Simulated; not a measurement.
Results of a calculation; reference values are marked as such.
Effect of the nuclear size on neutral tennessine, [Rn] 5f14 6d10 7s2 7p5. Level of theory: Dirac Kohn-Sham, BLYP, spin-unpolarised, spherical densities, finite nucleus; open shells are shared between the two j in proportion to 2j + 1; Fermi nuclear charge, rms radius 6.13 fm (a radial shooting solver on a logarithmic mesh with Libxc functionals). The rms radius is varied about that value; shifts are against it.

rms radius (fm)	total energy shift (eV)	density at nucleus (e/bohr^3)	1s1/2 shift (meV)	2s1/2 shift (meV)	6s1/2 shift (meV)	6p1/2 shift (meV)	7s1/2 shift (meV)	7p1/2 shift (meV)	7p3/2 shift (meV)
5.1544	-1360	6.658e+07	-470000	-107000	-608	-111	-100	-11.7	4.02
5.8286	-419	5.853e+07	-145000	-32800	-187	-34.2	-30.8	-3.62	1.24
6.1289	0	5.553e+07	0.000	0.000	0.000	0.000	0.000	0.000	0.000
6.6499	725	5.097e+07	250000	56700	322	59.4	53.1	6.29	-2.15
6.9931	1200	4.834e+07	415000	94000	533	98.6	87.9	10.4	-3.56

Slopes of the eigenvalues against <r^2> in GHz/fm^2, as finite differences over the two radii next to the reference (eigenvalue slopes, not the field-shift constants of lines): 1s1/2 9320000, 2s1/2 2110000, 6s1/2 12000, 6p1/2 2210, 7s1/2 1980, 7p1/2 234, 7p3/2 -79.9.

Run times: 5 timed runs behind this took 0.23 to 0.25 s of wall time each (median 0.24 s), on one thread (processor not recorded).
